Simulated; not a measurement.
The numbers below are computed, except where a source is named.
Cf71+, 27 electrons, occupied as [Ar] 3d9.

Code: a radial shooting solver on a logarithmic mesh with Libxc functionals. Model: Dirac Kohn-Sham, PBE, spin-unpolarised, spherical densities, finite nucleus; open shells fill j = l - 1/2 first; Fermi nuclear charge, rms radius 5.84 fm (estimated from 0.836 A^(1/3) + 0.57 fm).

Energy parts (hartree):
part                       energy
total                 -28105.4825
kinetic                36699.5533
electron-nucleus      -68263.2003
Hartree                 3802.4289
exchange-correlation    -344.2644

Orbitals (lengths in bohr, moments of r in powers of bohr; r(90%) holds 90 % of the orbital's charge):
orbital  occ.  eigenvalue (hartree)  r(90%)  small-component weight
1s1/2       2             -5151.653  0.0231                1.48e-01
2s1/2       2             -1132.065  0.0811                3.55e-02
2p1/2       2             -1102.705  0.0698                3.57e-02
2p3/2       4             -907.7875  0.0843                2.94e-02
3s1/2       2             -414.5856   0.192                1.29e-02
3p1/2       2             -401.6279   0.184                1.28e-02
3p3/2       4             -353.2919   0.208                1.11e-02
3d3/2       4             -333.9475   0.185                1.09e-02
3d5/2       5             -324.2557   0.191                1.05e-02

The highest occupied level is 3d5/2 at -8823.4 eV. Summed over all electrons, <r^2> = 0.3455 bohr^2, which gives a Langevin (diamagnetic) susceptibility term of -0.274 x 10^-6 cm^3/mol. The electron density at the nucleus is 1.016e+07 e/bohr^3. The density falls to 0.001 e/bohr^3 at r = 0.47 bohr.

Timing: the calculation behind this took 0.06 s on one thread (processor not recorded).
